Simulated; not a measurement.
A nudged elastic band was laid between two geometries of C2H6AlCl + H2 (12 atoms, charge 0, multiplicity 1).

These are results of an electronic-structure code, RKS PBE/cc-pVDZ, not measurements.

```json
{
 "movable images": "5",
 "climbing image": "yes",
 "spring": "5.0 eV/Å²",
 "optimiser": "quadratic models (default)",
 "start path": "through a guess of the saddle point",
 "force threshold": "0.05 eV/Å",
 "iteration limit": "60",
 "end points": "relaxed"
}
```

Image 0:

```xyz
12
Properties=species:S:1:pos:R:3
Al 0.076 0.101 0.325
C 0.040 0.307 2.281
H -0.898 -0.087 2.723
H 0.900 -0.192 2.775
H 0.093 1.386 2.546
C 1.677 -0.045 -0.812
H 2.209 -1.003 -0.630
H 1.430 0.011 -1.891
H 2.400 0.767 -0.582
Cl -1.834 0.289 -0.692
H -0.656 -2.259 0.250
H -0.009 -2.420 0.642
```

Image 6:

```xyz
12
Properties=species:S:1:pos:R:3
Al -0.261 -0.577 -0.514
C 0.132 -0.252 2.410
H -0.366 -0.317 3.396
H 1.187 0.056 2.529
H -0.412 0.507 1.810
C 1.629 -0.135 -0.820
H 2.314 -0.863 -0.337
H 1.841 -0.154 -1.912
H 1.877 0.885 -0.458
Cl -1.715 1.006 -0.781
H -0.885 -2.040 -0.334
H 0.087 -1.259 1.946
```

(1) Which bonds break or form, and what moves?

(2) Give the energies along the band, and the barrier.

(3) What is the geometry of the highest image?

(4) What are the harmonic wavenumbers there?

Results:

(1) Bonds broken: Al1–C2, H11–H12. Bonds formed: Al1–H11, C2–H12. C2H6AlCl + H2 becomes CH4 + CH4AlCl.

(2) The forces met the threshold. The highest image is number 3 of 0 to 6, 1.07 eV above the first end and 1.36 eV above the last; the last end lies 0.30 eV below the first. A vibrational analysis at the climbing image gives one clearly imaginary mode, 1215i cm⁻¹: a first-order saddle point. The orbitals stay closed-shell, which can raise the energy where a bond breaks towards radicals; this wasn't checked here.

```json
{"image": "0", "path coordinate (Å)": "0.00", "energy (eV)": "0.00", "Al1–C2 (Å)": "1.97", "H11–H12 (Å)": "0.77", "Al1–H11 (Å)": "2.47"}
{"image": "1", "path coordinate (Å)": "0.93", "energy (eV)": "0.00", "Al1–C2 (Å)": "1.97", "H11–H12 (Å)": "0.77", "Al1–H11 (Å)": "2.48"}
{"image": "2", "path coordinate (Å)": "1.85", "energy (eV)": "0.12", "Al1–C2 (Å)": "1.98", "H11–H12 (Å)": "0.78", "Al1–H11 (Å)": "2.25"}
{"image": "3", "path coordinate (Å)": "2.78", "energy (eV)": "1.07", "Al1–C2 (Å)": "2.15", "H11–H12 (Å)": "1.09", "Al1–H11 (Å)": "1.77"}
{"image": "4", "path coordinate (Å)": "3.56", "energy (eV)": "-0.07", "Al1–C2 (Å)": "2.60", "H11–H12 (Å)": "1.82", "Al1–H11 (Å)": "1.61"}
{"image": "5", "path coordinate (Å)": "4.35", "energy (eV)": "-0.29", "Al1–C2 (Å)": "2.95", "H11–H12 (Å)": "2.42", "Al1–H11 (Å)": "1.60"}
{"image": "6", "path coordinate (Å)": "5.13", "energy (eV)": "-0.30", "Al1–C2 (Å)": "2.97", "H11–H12 (Å)": "2.60", "Al1–H11 (Å)": "1.60"}
```

(3) 
```xyz
12
Properties=species:S:1:pos:R:3:forces:R:3
Al -0.047 -0.251 0.020 0.01 0.01 0.00
C 0.037 -0.156 2.169 0.01 -0.01 -0.02
H -0.726 -0.534 2.880 -0.01 -0.01 0.01
H 1.048 -0.385 2.563 -0.01 0.00 -0.01
H -0.100 0.950 2.167 0.00 0.00 0.00
C 1.703 -0.089 -0.844 -0.01 0.00 0.00
H 2.453 -0.742 -0.352 0.00 0.00 0.00
H 1.645 -0.375 -1.914 0.00 0.00 0.00
H 2.070 0.957 -0.795 0.00 0.00 0.00
Cl -1.851 0.726 -0.643 0.00 0.00 0.00
H -0.478 -1.924 0.396 0.00 0.01 0.01
H -0.326 -1.321 1.288 0.00 0.00 0.01
```

(4) 1215i, 77, 88, 137, 142, 192, 393, 422, 481, 595, 648, 690, 704, 717, 995, 1158, 1167, 1193, 1368, 1373, 1379, 1398, 1635, 1916, 2951, 2977, 3036, 3069, 3075, 3081 cm⁻¹.

The run took 2.8 min on 2 threads of AMD EPYC 7R13 Processor (Zen 3), with other jobs on the host, peak memory 0.18 GiB.
